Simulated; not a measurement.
Th+, configuration [Rn] 6d1 7s2.

All-electron calculation, scalar-relativistic Kohn-Sham, Slater X-alpha with alpha = 0.74, spin-unpolarised, spherical densities, finite nucleus; Fermi nuclear charge, rms radius 5.7848 fm. Program: a radial shooting solver on a logarithmic mesh with Libxc functionals.

Energy parts (hartree):
| part | energy |
|---|---|
| total | -26458.2093 |
| kinetic | 30804.5309 |
| electron-nucleus | -66653.0110 |
| Hartree | 9868.7299 |
| exchange | -478.4591 |

Orbitals (lengths in bohr, moments of r in powers of bohr; <r^-3> diverges for s and p1/2; r(90%) holds 90 % of the orbital's charge):
orbital  occ.  eigenvalue (hartree)      <r^2>  <r^-3>   <1/r>  r(90%)
1s          2             -4040.401  0.0002787       -   117.9  0.0261
2s          2             -750.2100   0.004173       -   27.78  0.0924
2p          6             -628.7460   0.003685   43340   23.50  0.0897
3s          2             -188.4170    0.02672       -   10.26   0.224
3p          6             -154.4696    0.02839   10430   9.051   0.234
3d         10             -123.8673    0.02359    1183   8.422   0.220
4s          2             -47.62892     0.1240       -   4.474   0.474
4p          6             -36.51048     0.1440    2713   3.959   0.514
4d         10             -24.93962     0.1576   279.1   3.577   0.548
4f         14             -12.53923     0.1599   61.65   3.230   0.574
5s          2             -10.73544     0.5408       -   2.003   0.982
5p          6              -7.32764     0.6871   626.3   1.732    1.11
5d         10              -3.65099     0.9714   51.73   1.427    1.35
6s          2              -1.96628      2.586       -  0.8644    2.16
6p          6              -1.12313      3.845   107.4  0.6987    2.66
6d          1              -0.33941      9.216   4.863  0.4506    4.26
7s          2              -0.35957      15.25       -  0.3406    5.28

The highest occupied level is 6d at -9.236 eV. Summed over all electrons, <r^2> = 88.30 bohr^2, which gives a Langevin (diamagnetic) susceptibility term of -69.9 x 10^-6 cm^3/mol. The density falls to 0.001 e/bohr^3 at r = 5.08 bohr. The electron density at the nucleus is 5.71e+06 e/bohr^3 (large components only).

Time and hardware: the run behind this needed 0.18 s of wall time on one thread (processor not recorded).
